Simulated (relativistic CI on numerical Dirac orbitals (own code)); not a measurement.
# One change at a time: Hs33+

Base calculation: Dirac-Coulomb-Breit CI, KLI orbitals optimised for each configuration, QED by a radiative potential, unscaled Slater integrals.

Configuration list (outside the closed core [Kr] 4d10 4f14): 5s²5p⁶5d⁷, 5s²5p⁶5d⁶5f, 5s²5p⁵5d⁸, 5s²5p⁴5d⁹, 5s²5p⁶5d⁶6s, 5s²5p⁶5d⁶5g, 5s5p⁶5d⁸, 5s²5p⁶5d⁵5f6s, 5s²5p⁶5d⁶6p, 5s²5p⁶5d⁵6s², 5p⁶5d⁹, 5s²5p⁶5d⁶6d, 5s²5p⁶5d⁵6p², 5s5p⁵5d⁹, 5s²5p⁶5d⁶7s, 5s5p⁶5d⁷6s. Levels of other configurations are missing.

The lowest level and the first level of each name with at least 55 % of one term (blank where a level has no safe partner in the second run):

| Level | Base (cm⁻¹) | Shift (cm⁻¹) |
| --- | --- | --- |
| 5s²5p⁶5d⁷ ⁴F9/2 | 0 | 0 |
| 5s²5p⁶5d⁷ ⁴F7/2 | 233033 | -460 |
| 5s²5p⁶5d⁷ ⁴P5/2 | 260412 | +2390 |
| 5s²5p⁶5d⁷ ²H11/2 | 274943 | -355 |
| 5s²5p⁶5d⁷ ²F7/2 | 288132 | +3114 |
| 5s²5p⁶5d⁷ ²F5/2 | 294880 | +4882 |
| 5s²5p⁶5d⁷ ²D3/2 | 338802 | +8549 |
| 5s²5p⁶5d⁷ ⁴F5/2 | 484467 | +526 |
| 5s²5p⁶5d⁷ ²H9/2 | 510811 | -64 |
| 5s²5p⁵5d⁸ ⁴G°11/2 | 1467628 | +12067 |

At this charge energies of transitions that change n are usually good to better than 1 %, and those within a shell (Δn = 0) to a few per cent. Terms inside the open d or f shell come out 10 to 20 % too wide with unscaled integrals.

One thing was changed in a second run, which moved the levels as shown. Which?
A. QED terms removed
B. Breit term removed
C. P86 correlation estimate
D. configuration mixing switched off

D. Configuration mixing switched off. Without mixing, levels that were pushed by configurations of the same parity and J return to their single-configuration places.

LS names give the leading component of a level, which can be under half, so a name can repeat, a term be missing and a line seem to break the LS rules.

Cost: of two timed runs behind this, the shorter took 2.1 s of wall time and the longer 2.2 s, on one thread (processor not recorded).
